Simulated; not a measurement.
Computed with an electronic-structure code on PBE0-D4/def2-TZVP structures; ΔE is electronic, products minus reactants. CCSD(T)/CBS adds triple-zeta CCSD(T) − MP2 to the extrapolated MP2 energy (def2 sets, frozen cores). Functionals use def2-TZVPP. B3LYP here is the variant with VWN-RPA as its local correlation; programs differ in this. One conformer a species, not always the lowest.

Consider the isomerisation: `O/C=C(\O)[SiH2]Cl` → `CO[Si]1(Cl)CO1`.

CCSD(T)/CBS gives -1.35 eV.

Task: Another level gave -1.45 eV. Which?
A. r2SCAN-D4/def2-TZVPP
B. PBE-D4/def2-TZVPP
C. MP2/def2-TZVPP
D. B3LYP/def2-TZVPP

Result: C. MP2/def2-TZVPP -1.45, r2SCAN-D4 -1.33, PBE-D4 -1.15, B3LYP -1.26 eV.

Largest T1 diagnostic among the species: 0.012.

From PBE to PBE0 (25 % exact exchange), in def2-TZVPP and without D4, ΔE moves by −0.09 eV.

CCSD(T)/CBS has its own doubt, a few kJ/mol and more with outer-core shells, so smaller differences from it don't rank the levels.

Wall-clock times of runs on species here (11 atoms): PBE-D4/def2-TZVPP single point (2 runs), 3.1 to 3.6 s each; CCSD(T)/def2-TZVPP single point (2 runs), 5.2 to 6.2 min each. They ran on 4 threads of Arm Neoverse V1. The hosts were shared with other jobs. The program was a development build.
